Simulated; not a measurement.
Calculated with an electronic-structure code (gas phase, PBE0-D4/def2-TZVP geometries, no zero-point term in ΔE). CBS: MP2 limit from def2 TZ/QZ plus the TZ coupled-cluster correction, frozen cores. DFT in def2-TZVPP. For Se outer-core shells are correlated without core-valence functions, which leaves a few kJ/mol of doubt a bond. Scalar relativity is left out up to krypton. One conformer a species, not always the lowest.

`P[SeH]` + `CCOB(F)F` → `FB(F)OP` + `CC[SeH]`  (redistribution)

`P[SeH]`:

Cartesian coordinates in Å:
```
P -0.445 0.717 0.158
Se 0.925 -1.050 -0.187
H -1.456 0.008 0.859
H -1.139 0.632 -1.077
H 2.114 -0.306 0.247
```

`CCOB(F)F`:

Z-matrix (Å, degrees):
```
C
C 1 1.509
H 1 1.091 2 110.7
H 1 1.092 2 111.0 3 -120.6
H 1 1.092 2 110.0 3 119.8
O 2 1.426 1 110.9 3 56.6
H 2 1.093 1 110.9 3 179.0
H 2 1.092 1 110.9 3 -60.8
B 6 1.338 2 121.9 1 93.1
F 9 1.329 6 122.9 2 1.4
F 9 1.321 6 119.5 2 -178.7
```

`FB(F)OP`:

Cartesian coordinates in Å:
```
F 1.832 0.407 -0.648
B 1.077 0.585 0.427
F 1.555 1.327 1.405
O -0.150 0.049 0.541
P -0.835 -1.049 -0.517
H -2.044 -1.193 0.214
H -1.435 -0.125 -1.421
```

`CC[SeH]`:

```xyz
9

C     0.182   -0.104    0.960
C     0.182   -0.426   -0.517
Se   -1.262    0.437   -1.519
H     0.985   -0.648    1.468
H    -0.767   -0.379    1.424
H     0.340    0.963    1.132
H     0.016   -1.491   -0.694
H     1.124   -0.159   -0.995
H    -0.799    1.807   -1.258
```

CCSD(T)/CBS gives +0.08 eV.

Q: Another level gave +0.11 eV. Which?
A. BLYP-D4/def2-TZVPP
B. LDA (SPW92)/def2-TZVPP
C. MP2/def2-TZVPP
D. r2SCAN-D4/def2-TZVPP

A: A. BLYP-D4 0.11, LDA (SPW92) 0.22, r2SCAN-D4 0.16, MP2/def2-TZVPP 0.02 eV.

Largest T1 diagnostic among the species: 0.013.

At CCSD(T), def2-SVP lies +0.17 eV from the extrapolated value and def2-TZVPP −0.02 eV. Leaving LDA and LC-ωPBE aside and taking each functional with its dispersion term where it has one, the values, not all of them listed here, spread over 0.11 eV, from B2PLYP to PBE-D4.

CCSD(T)/CBS has its own doubt, a few kJ/mol and more with outer-core shells, so smaller differences from it don't rank the levels.

Wall times of runs on species here (5 to 11 atoms): LC-wPBE/def2-TZVPP single point (3 runs), 2.1 to 4.2 s each; PBE-D4/def2-TZVPP single point (4 runs), 1.6 to 4 s each; PBE0-D4/def2-TZVPP single point (4 runs), 1.6 to 4.5 s each; r2SCAN-D4/def2-TZVPP single point (4 runs), 2.8 to 7.5 s each; PBE0-D4/def2-TZVP relaxation (4 runs), 12 to 57 s each; PBE0-D4/def2-TZVP vibrational analysis (4 runs), 38 s to 4.2 min each. They ran on 2 to 4 threads of various Arm Neoverse and Intel Xeon processors (where recorded). Some hosts were shared, so the times are rough. The program was a development build.
